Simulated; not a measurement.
Results of a calculation; reference values are marked as such.
Au8+, configuration [Xe] 4f14 5d2 6s1 (not the ground configuration).

Level of theory: Dirac Kohn-Sham, LDA (Slater exchange, Perdew-Wang correlation), spin-unpolarised, spherical densities, point nucleus; open shells are shared between the two j in proportion to 2j + 1 (a radial shooting solver on a logarithmic mesh with Libxc functionals).

Energy parts (eV):
| part | energy |
|---|---|
| total | -517551.32 |
| kinetic | 594780.35 |
| electron-nucleus | -1294582.13 |
| Hartree | 191768.65 |
| exchange-correlation | -9518.19 |

Orbitals (lengths in bohr, moments of r in powers of bohr; r(max) is where P^2 peaks; r(90%) holds 90 % of the orbital's charge):
\begin{tabular}{lrrrrrr}
orbital & occ. & eigenvalue (eV) & r(max) & <r> & <1/r> & r(90%) \\ \hline
1s1/2 & 2 & -80728.61 & 0.01042 & 0.01687 & 95.76 & 0.0308 \\
2s1/2 & 2 & -14346.98 & 0.06041 & 0.07048 & 23.53 & 0.110 \\
2p1/2 & 2 & -13766.04 & 0.04447 & 0.05800 & 23.48 & 0.0967 \\
2p3/2 & 4 & -11932.10 & 0.05185 & 0.06655 & 19.13 & 0.108 \\
3s1/2 & 2 & -3489.101 & 0.1700 & 0.1834 & 8.633 & 0.270 \\
3p1/2 & 2 & -3227.749 & 0.1586 & 0.1736 & 8.547 & 0.262 \\
3p3/2 & 4 & -2823.012 & 0.1736 & 0.1893 & 7.413 & 0.283 \\
3d3/2 & 4 & -2388.384 & 0.1351 & 0.1648 & 7.314 & 0.256 \\
3d5/2 & 6 & -2301.313 & 0.1392 & 0.1696 & 7.055 & 0.263 \\
4s1/2 & 2 & -862.0225 & 0.3832 & 0.4069 & 3.657 & 0.584 \\
4p1/2 & 2 & -750.5992 & 0.3813 & 0.4093 & 3.548 & 0.595 \\
4p3/2 & 4 & -653.1716 & 0.4123 & 0.4434 & 3.152 & 0.643 \\
4d3/2 & 4 & -470.6486 & 0.4049 & 0.4514 & 2.952 & 0.674 \\
4d5/2 & 6 & -452.4781 & 0.4145 & 0.4626 & 2.861 & 0.690 \\
5s1/2 & 2 & -238.1372 & 0.8396 & 0.9010 & 1.526 & 1.28 \\
4f5/2 & 6 & -217.7709 & 0.3719 & 0.4902 & 2.496 & 0.785 \\
4f7/2 & 8 & -213.9063 & 0.3765 & 0.4968 & 2.461 & 0.795 \\
5p1/2 & 2 & -200.3128 & 0.8812 & 0.9572 & 1.419 & 1.37 \\
5p3/2 & 4 & -181.4413 & 0.9526 & 1.033 & 1.288 & 1.47 \\
5d3/2 & 0.8 & -126.1769 & 1.085 & 1.208 & 1.079 & 1.75 \\
5d5/2 & 1.2 & -123.4554 & 1.109 & 1.233 & 1.053 & 1.79 \\
6s1/2 & 1 & -98.9878 & 1.761 & 1.823 & 0.7300 & 2.54 \\
6p1/2 & 0 & -86.2408 & 1.904 & 1.970 & 0.6744 & 2.75 \\
6p3/2 & 0 & -81.1093 & 2.027 & 2.084 & 0.6326 & 2.91 \\
5f5/2 & 0 & -69.7731 & 1.561 & 1.758 & 0.7209 & 2.59 \\
5f7/2 & 0 & -69.4359 & 1.574 & 1.769 & 0.7162 & 2.60 \\
6d3/2 & 0 & -62.0761 & 2.410 & 2.456 & 0.5410 & 3.45 \\
6d5/2 & 0 & -61.2341 & 2.447 & 2.489 & 0.5333 & 3.49 \\
7s1/2 & 0 & -54.1419 & 3.182 & 3.123 & 0.4305 & 4.30 \\
\end{tabular}

The highest occupied level is 6s1/2 at -98.988 eV. Summed over all electrons, <r^2> = 24.59 bohr^2, which gives a Langevin (diamagnetic) susceptibility term of -19.5 x 10^-6 cm^3/mol. The density falls to 0.001 e/bohr^3 at r = 2.93 bohr.

Run time: the run behind this took 0.18 s of wall time on one thread (processor not recorded).
